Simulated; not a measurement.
`[OH][Ga]([F])[CH2][SiH3]` + `C[SiH](F)F` → `F[SiH](F)[SiH3]` + `C[CH2][Ga]([OH])[F]`  (redistribution)

Calculated with an electronic-structure code (gas phase, PBE0-D4/def2-TZVP geometries, no zero-point term in ΔE). CBS: MP2 limit from def2 TZ/QZ plus the TZ coupled-cluster correction, frozen cores. For Ga outer-core shells are correlated without core-valence functions, which leaves a few kJ/mol of doubt a bond. Scalar relativity is left out up to krypton. Each species was taken in one conformer, which may not be the lowest.

```tsv
species	HF/def2-QZVPP energy (Eh)
`[OH][Ga]([F])[CH2][SiH3]`	-2428.09827
`C[SiH](F)F`	-528.30516
`F[SiH](F)[SiH3]`	-779.34489
`C[CH2][Ga]([OH])[F]`	-2177.02424
```

(1) Work out ΔE.

Largest T1 diagnostic among the species: 0.014.

## Answers

(1) ΔE = (-779.34489) + (-2177.02424) − (-2428.09827) − (-528.30516) = 0.03430 Eh = +90.1 kJ/mol. CCSD(T)/CBS gives +87.1 kJ/mol.

From PBE to PBE0 (25 % exact exchange), in def2-TZVPP and without D4, ΔE moves by +7.5 kJ/mol.

Wall times of runs on species here: CCSD(T)/def2-TZVPP single point (4 runs), 13 s to 5.4 min each. They ran on 2 to 4 threads of various AMD EPYC and Arm Neoverse processors (where recorded), plus one NVIDIA H100 GPU for one of the runs. Some shared hosts and GPUs; development build.
